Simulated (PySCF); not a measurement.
Geometries of 2 isomers of C4H6O4, from PBE0-D3(BJ)/def2-SVP geometry optimisation, gas phase in PySCF 2.14.0. One conformer each, no zero-point energy, no frequencies.

Question: Which isomer lies lower at this level?
A.
```xyz
14
angstrom
C     -2.964   -0.140   -0.163
O     -1.624   -0.064   -0.622
C     -0.696   -0.035    0.320
O     -0.899   -0.067    1.501
C      0.696    0.050   -0.319
O      0.899    0.105   -1.499
O      1.627    0.053    0.622
C      2.966    0.124    0.162
H     -3.202    0.719    0.483
H     -3.596   -0.134   -1.057
H     -3.125   -1.063    0.414
H      3.599    0.095    1.055
H      3.195   -0.724   -0.500
H      3.135    1.056   -0.398
```
B.
```xyz
14
angstrom
O      3.084   -0.705    0.262
C      2.306   -0.738    1.169
O      0.978   -0.634    1.072
C      0.415   -0.440   -0.237
O      0.236    0.902   -0.461
C     -1.068    1.249   -0.028
C     -1.716   -0.104    0.303
O     -0.811   -1.040   -0.252
H      2.581   -0.876    2.236
H      1.092   -0.875   -0.983
H     -1.022    1.913    0.849
H     -1.577    1.781   -0.846
H     -2.698   -0.252   -0.168
H     -1.812   -0.259    1.390
```

Answer: A. That is dimethyl oxalate, `COC(=O)C(=O)OC`, 6.3 kcal/mol below the other.

| SMILES | atoms numbered as above | E (Eh) | relative (kcal/mol) | relative (kJ/mol) | dipole (D) |
| --- | --- | --- | --- | --- | --- |
| COC(=O)C(=O)OC | [CH3:1][O:2][C:3](=[O:4])[C:5](=[O:6])[O:7][CH3:8] | -456.10286 | 0.0 | 0.0 | 0.04 |
| O=COC1OCCO1 | [O:1]=[CH:2][O:3][CH:4]1[O:5][CH2:6][CH2:7][O:8]1 | -456.09280 | 6.3 | 26.4 | 3.54 |

Timing: of two timed runs behind this (PBE0-D3(BJ)/def2-SVP geometry optimisation; inputs of 14 atoms), the shorter took 79 s of wall time and the longer 1.7 min, on one thread of Arm Neoverse V1 or Intel Xeon Platinum 8488C. The hosts were shared with other jobs.
